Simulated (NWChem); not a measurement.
System: C₂HCl₂ cation

Here is an NWChem input.

```
start job
memory heap 200 mb stack 900 mb global 1100 mb
charge 1
geometry units angstroms noautoz
  Cl    -0.260444    -2.080120     0.000000
  C      0.242298    -0.602786     0.000000
  C      0.678684     0.621104     0.000000
  Cl    -0.324744     1.980280     0.000000
  H      1.778086     0.755737     0.000000
end
basis spherical
  * library def2-svp
end
dft
  xc xpbe96 cpbe96
  iterations 150
  mulliken
end
task dft energy
```

Coordinates come from a PBE0/def2-SVP optimisation.

### Question
Give the results of this calculation. (PBE/def2-SVP.) Quantities: basis functions; energy (Ha); highest occupied level (eV); orbital gap (eV).

### Answer
number of basis functions: 69
energy (Ha): -995.97
highest occupied level (eV): -12.60
orbital gap (eV): 1.26
